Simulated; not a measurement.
Start from `C=N[SiH](N)[SiH3]` and change one atom or group to get `CN[SiH](N)[SiH3]`.

PBE0-D4/def2-TZVP geometries, multiplicity 1. Each molecule was computed in one conformer, which needn't be the lowest.

```csv
property,`C=N[SiH](N)[SiH3]`
HOMO energy (B3LYP/def2-TZVPP) / eV,-6.80
HOMO energy (ωB97M-V/def2-TZVPP) / eV,-9.35
LUMO energy (PBE0/def2-TZVPP) / eV,-0.95
size of the dipole moment (ωB97M-V/def2-TZVPP) / D,1.61
HOMO energy (PBE0/def2-TZVPP) / eV,-7.00
size of the dipole moment (B3LYP/def2-TZVPP) / D,1.55
```

(1) Give the same properties after the change, and the shifts. (An estimate is asked.)

Results:

(1) The calculation gave: 
```
                                          property  `CN[SiH](N)[SiH3]`  shift
               HOMO energy (B3LYP/def2-TZVPP) / eV               -6.27   0.53
             HOMO energy (ωB97M-V/def2-TZVPP) / eV               -8.65   0.70
                LUMO energy (PBE0/def2-TZVPP) / eV                0.33   1.28
size of the dipole moment (ωB97M-V/def2-TZVPP) / D                1.46  -0.15
                HOMO energy (PBE0/def2-TZVPP) / eV               -6.46   0.54
  size of the dipole moment (B3LYP/def2-TZVPP) / D                1.46  -0.09
```

With PBE0 the HOMO rises by 0.54 eV and the LUMO rises by 1.28 eV, so the gap widens by about 0.74 eV. PBE moves the HOMO by 0.38 eV and ωB97M-V by 0.70 eV. Dipoles are sizes alone; their direction can turn.

B3LYP here is the variant with VWN-RPA as its local correlation; programs differ in this.

Positive LUMOs are unbound, so they and the gaps depend on the basis.

Wall times of runs on species here (13 to 15 atoms): PBE0-D4/def2-TZVPP single point (2 runs), 4.2 to 7 s each on 2 to 4 threads, plus one NVIDIA H100 GPU for one of the runs; PBE0-D4/def2-TZVP relaxation (2 runs), 28 to 46 s each on 2 to 4 threads, plus one NVIDIA H100 GPU for one of the runs. They ran on AMD EPYC 7R13 or Arm Neoverse V1. The hosts and some GPUs were shared with other jobs. The program was a development build.
